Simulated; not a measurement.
Species: Cs2+. Configuration: [Kr] 4d10 5s2 5p5.

Method: non-relativistic Kohn-Sham, PBEsol, spin-polarised, spherical densities, point nucleus; open shells are filled with parallel spins first (spin-orbit coupling, left out, can overturn this in heavy ions); relativity is left out, which matters for an element this heavy; computed with a radial shooting solver on a logarithmic mesh with Libxc functionals.

Energy parts (eV):
total: -205505.39
kinetic: 205427.10
electron-nucleus: -486377.15
Hartree: 80418.92
exchange-correlation: -4974.25

Orbitals (lengths in bohr, moments of r in powers of bohr; r(max) is where P^2 peaks):
orbital,occ.,eigenvalue (eV),<r^2>,r(max),<r>
1s up,1,-34233.91,0.001021,0.01831,0.02763
1s down,1,-34233.86,0.001021,0.01831,0.02763
2s up,1,-5243.136,0.01654,0.1010,0.1187
2s down,1,-5243.111,0.01654,0.1010,0.1187
2p up,3,-4942.409,0.01239,0.07883,0.1010
2p down,3,-4942.367,0.01239,0.07883,0.1010
3s up,1,-1101.867,0.1120,0.2862,0.3134
3s down,1,-1101.824,0.1120,0.2862,0.3134
3p up,3,-973.8703,0.1066,0.2728,0.3035
3p down,3,-973.8211,0.1066,0.2728,0.3035
3d up,5,-735.5115,0.08857,0.2212,0.2740
3d down,5,-735.4650,0.08857,0.2212,0.2740
4s up,1,-219.9411,0.5924,0.6701,0.7247
4s down,1,-219.8469,0.5922,0.6702,0.7246
4p up,3,-173.8487,0.6433,0.6849,0.7521
4p down,3,-173.7478,0.6429,0.6849,0.7519
4d up,5,-94.1375,0.8033,0.7183,0.8311
4d down,5,-94.0003,0.8010,0.7184,0.8301
5s up,1,-40.7127,3.523,1.596,1.772
5s down,1,-39.9565,3.525,1.593,1.772
5p up,3,-29.0340,4.515,1.768,2.001
5p down,2,-28.2766,4.548,1.766,2.007

The highest occupied level is 5p down at -28.277 eV. The spin density at the nucleus is -0.2572 e/bohr^3 (1s -0.0834, 2s 0.0147, 3s 0.0045, 4s 0.0332, 5s -0.2261). Virial ratio -V/T = 2.00038. The electron density at the nucleus is 1.176e+05 e/bohr^3.

Timing: the run behind this took 0.25 s of wall time on one thread of Arm Neoverse N1. The host was shared, so the time is rough.
